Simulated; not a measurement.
Reaction (formal exchange of groups at a Ge–C bond): `[CH3][GeH]([CH3])[CH3]` + `C#N` → `[CH3][GeH2][CH3]` + acetonitrile

Computed with an electronic-structure code on PBE0-D4/def2-TZVP structures; ΔE is electronic, products minus reactants. CBS: MP2 limit from def2 TZ/QZ plus the TZ coupled-cluster correction, frozen cores. This one scheme is used for every species. Functionals use def2-TZVPP. For Ge outer-core shells are correlated without core-valence functions, which leaves a few kJ/mol of doubt a bond. Scalar relativity is left out up to krypton.

`[CH3][GeH]([CH3])[CH3]`:

Z-matrix (Å, degrees):
```
C
Ge 1 1.956
H 1 1.091 2 110.7
H 1 1.091 2 110.7 3 120.2
H 1 1.092 2 110.2 3 -119.9
C 2 1.956 1 109.9 3 -179.7
C 2 1.956 1 109.9 3 59.3
H 2 1.548 1 109.1 3 -60.2
H 6 1.091 2 110.7 1 179.7
H 6 1.092 2 110.2 1 -60.4
H 6 1.091 2 110.7 1 59.5
H 7 1.091 2 110.7 1 -59.5
H 7 1.092 2 110.2 1 60.4
H 7 1.091 2 110.7 1 -179.7
```

`C#N`:

Cartesian coordinates in Å:
```
C 0.024 0.003 0.008
N -1.063 -0.132 -0.326
H 1.039 0.129 0.319
```

`[CH3][GeH2][CH3]`:

Cartesian coordinates in Å:
```
C 1.535 -0.458 -0.370
Ge 0.057 0.762 0.014
C -1.587 -0.238 0.357
H 2.455 0.096 -0.562
H 1.307 -1.065 -1.248
H 1.704 -1.126 0.477
H -0.155 1.710 -1.185
H 0.404 1.625 1.245
H -1.851 -0.843 -0.512
H -1.454 -0.902 1.213
H -2.415 0.439 0.571
```

`CC#N`:

Cartesian coordinates in Å:
```
C 0.344 0.343 -0.032
C -0.680 -0.678 0.063
N -1.491 -1.488 0.138
H -0.101 1.332 0.087
H 1.092 0.198 0.749
H 0.836 0.293 -1.004
```

| level | ΔE (kJ/mol) |
| --- | --- |
| r2SCAN0-D4 | -13.1 |
| r2SCANh | -13.9 |
| HF/def2-TZVPP | -19.2 |
| MP2/def2-QZVPP | 0.2 |

Q: What does CCSD(T)/CBS give? (Best estimate.)

A: The calculation gave: -1.9 kJ/mol. The listed levels differ from it by -11.2, -12.0, -17.3, 2.1 kJ/mol.

Largest T1 diagnostic among the species: 0.014.

At CCSD(T), def2-SVP lies −12.3 kJ/mol from the extrapolated value and def2-TZVPP +1.0 kJ/mol. Leaving LDA and LC-ωPBE aside and taking each functional with its dispersion term where it has one, the values, not all of them listed here, spread over 10.8 kJ/mol, from B97M-V to ωB97M-V. LDA lies −4.9 kJ/mol from PBE without D4. The D4 term adds +5.3 kJ/mol with B3LYP and +3.1 kJ/mol with PBE0; it sums over pairs of atoms, weighted by their polarisabilities, and B3LYP, whose exchange is more repulsive, gets the larger term.

B3LYP here is the variant with VWN-RPA as its local correlation; programs differ in this.

CCSD(T)/CBS has its own doubt, a few kJ/mol and more with outer-core shells, so smaller differences from it don't rank the levels.

Wall times of runs on species here (3 to 14 atoms): PBE0-D4/def2-TZVPP single point (4 runs), 0.3 to 5.5 s each on 2 to 4 threads; LC-wPBE/def2-TZVPP single point (3 runs), 0.6 to 5 s each on 2 to 4 threads; CCSD(T)/def2-SVP single point (4 runs), 0.25 to 8.5 s each on 2 to 4 threads; wB97M-V/def2-TZVPP single point (4 runs), 0.95 to 18 s each on 2 to 4 threads; MP2/def2-QZVPP single point, 22 s on 4 threads; PBE0-D4/def2-TZVP vibrational analysis (4 runs), 3.6 s to 4.2 min each on 2 to 4 threads. The processor was Intel Xeon Platinum 8488C (where recorded). Some hosts were shared, and the program was a development build.
